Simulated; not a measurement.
Reactions of BH₅OSiZn (`B[O][Zn][SiH3]`).

Gas-phase electronic energies from the program, PBE0-D4/def2-TZVP geometries. CCSD(T)/CBS adds triple-zeta CCSD(T) − MP2 to the extrapolated MP2 energy (def2 sets, frozen cores). This one scheme is used for every species, atoms too. For atomizations the MP2-based limit and the directly extrapolated one differ by several kJ/mol either way, and by 10 to 25 for some Ge, Se and Sn compounds, so smaller differences from it don't rank the levels. Functionals use def2-TZVPP. No spin–orbit coupling; open shells (•) take unrestricted orbitals. Spin–orbit coupling would lower the free atoms: a little for B, O, Si. For Ga outer-core shells are correlated without core-valence functions, so the limit isn't a true one: a few kJ/mol of doubt a bond, and 10 to 20 or more in all where bonds break to atoms. Scalar relativity is left out up to krypton. One conformer a species, not always the lowest.

```tsv
reaction	CCSD(T)/CBS(def2) (kJ/mol)
`B[O][Zn][SiH3]` + H₂O → `[OH][Zn][SiH3]` + `BO`	10
`B[O][Zn][SiH3]` + HCl → `[SiH3][Zn][Cl]` + `BO`	-90
`B[O][Zn][SiH3]` + `O[SiH](S)Cl` → `BO[SiH](S)Cl` + `[OH][Zn][SiH3]`	19
`B[O][Zn][SiH3]` → B• + 5 H• + O• + Si• + Zn (atom)	2757
`B[O][Zn][SiH3]` + `[GaH3]` → `[SiH3][Zn][GaH2]` + `BO`	?
`B[O][Zn][SiH3]` → `O[SiH2][BH][ZnH]`	180
`B[O][Zn][SiH3]` + `OCO` → `BOCO` + `[OH][Zn][SiH3]`	?
`B[O][Zn][SiH3]` + BH₃ → `[BH2][Zn][SiH3]` + `BO`	?
`B[O][Zn][SiH3]` + CH₃NH₂ → `N[CH2][Zn][SiH3]` + `BO`	108
`B[O][Zn][SiH3]` + `C=C` → `C=[CH][Zn][SiH3]` + `BO`	78
```

(1) Fill in the missing values. (An estimate is asked.)

Largest T1 diagnostic: 0.017, for Zn (atom).

Results:

(1) The calculation gave: `B[O][Zn][SiH3]` + `[GaH3]` → `[SiH3][Zn][GaH2]` + `BO`: +19.7 kJ/mol; `B[O][Zn][SiH3]` + `OCO` → `BOCO` + `[OH][Zn][SiH3]`: +11.1 kJ/mol; `B[O][Zn][SiH3]` + BH₃ → `[BH2][Zn][SiH3]` + `BO`: +87.5 kJ/mol.

Wall-clock times of runs on species here (2 to 11 atoms): PBE0-D4/def2-TZVPP single point (19 runs), 0.2 to 4.7 s each; CCSD(T)/def2-TZVPP single point (11 runs), 0.25 to 72 s each; PBE0-D4/def2-TZVP relaxation (19 runs), 0.65 to 72 s each; PBE0-D4/def2-TZVP vibrational analysis (16 runs), 0.8 s to 2.5 min each. They ran on 2 to 4 threads of various AMD EPYC, Arm Neoverse and Intel Xeon processors (where recorded). Some hosts were shared with other jobs. The program was a development build.
